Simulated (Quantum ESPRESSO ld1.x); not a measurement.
Values are calculated unless marked as measured or tabulated.
The francium ion Fr17+, 70 electrons, occupied as [Xe] 4f14 5d2. Level of theory: non-relativistic Kohn-Sham, LDA (Slater exchange, VWN5 correlation), spin-unpolarised, spherical densities, point nucleus; relativity is left out, which matters for an element this heavy (ld1.x of Quantum ESPRESSO 7.5).

Unscreened Slater integrals over Kohn-Sham orbitals (cm^-1).

integral    value
F0(5d,5d)  221830
F2(5d,5d)  118990
F4(5d,5d)   82095
F0(5d,5p)  229960
F2(5d,5p)  123300
G1(5d,5p)  156220
G3(5d,5p)   99704
F0(5d,5s)  233450
G2(5d,5s)  121230
F0(5d,4f)  277890
F2(5d,4f)   79715
F4(5d,4f)   39733
G1(5d,4f)   23369
G3(5d,4f)   24669
G5(5d,4f)   20672
F0(5d,4d)  277150
F2(5d,4d)   81098
F4(5d,4d)   39841
G0(5d,4d)   19430
G2(5d,4d)   24254
G4(5d,4d)   20685
F0(5p,5p)  239410
F2(5p,5p)  130140
F0(5p,5s)  243480
G1(5p,5s)  169640
F0(5p,4f)  295200
F2(5p,4f)   90987
G2(5p,4f)   27330
G4(5p,4f)   25474
F0(5p,4d)  294420
F2(5p,4d)   92859
G1(5p,4d)   25546
G3(5p,4d)   25852
F0(5s,5s)  247850
F0(5s,4f)  303420
G3(5s,4f)   28491
F0(5s,4d)  302570
G2(5s,4d)   28151
F0(4f,4f)  518610
F2(4f,4f)  266900
F4(4f,4f)  172180
F6(4f,4f)  125320
F0(4f,4d)  507000
F2(4f,4d)  252170
F4(4f,4d)  163250
G1(4f,4d)  275780
G3(4f,4d)  183290
G5(4f,4d)  132560
F0(4d,4d)  502770
F2(4d,4d)  257270
F4(4d,4d)  173660

Derived for the open shells (J is the average intra-shell exchange parameter used in DFT+U). 5d: Racah B = F2/49 - 5 F4/441 = 1498 cm^-1, C = 35 F4/441 = 6516 cm^-1, C/B = 4.35, F4/F2 = 0.690, J = (F2 + F4)/14 = 14360 cm^-1.

Cost: the calculation behind this took 1.3 s on one thread (processor not recorded).
